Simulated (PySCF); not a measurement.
Someone meant to run CCSD/6-31G run with PySCF on C$_{2}$H$_{3}$O$_{2}$, doublet, geometry from GFN2-xTB.

PySCF was given this input:
```python
from pyscf import gto, scf, cc

mol = gto.Mole()
mol.atom = '''
    C    -1.387308   -0.350689   -0.274487
    O    -0.183461   -0.826116    0.051808
    C     0.857811    0.008860    0.193223
    O     0.823262    1.201804    0.050604
    H    -1.524642    0.704611   -0.424825
    H    -2.163407   -1.081616   -0.367619
    H     1.746626   -0.577525    0.460726
'''
mol.basis = '6-31g'
mol.charge = 1
mol.spin = 1
mol.verbose = 4
mol.build()

mf = scf.UHF(mol)
mf.kernel()

mycc = cc.CCSD(mf)
mycc.kernel()
print('E(CCSD) = %.10f' % mycc.e_tot)
mf.analyze()
```

The log (banner, timings and long lists left out):

```
Traceback (most recent call last):
  File "input.py", line 17, in <module>
  File "site-packages/pyscf/gto/mole.py", line 2604, in build
  File "site-packages/pyscf/gto/mole.py", line 2392, in nelec
RuntimeError: Electron number 30 and spin 1 are not consistent
Note mol.spin = 2S = Nalpha - Nbeta, not 2S+1
```

Task: What went wrong, and how is it mended?

Result: The charge was typed as 1. The program stops before any SCF cycle: `RuntimeError: Electron number 30 and spin 1 are not consistent`. Mend: charge=0.
```diff
 mol.basis = '6-31g'
-mol.charge = 1
+mol.charge = 0
 mol.spin = 1
```
The mended run converges to -227.46311 Eh.
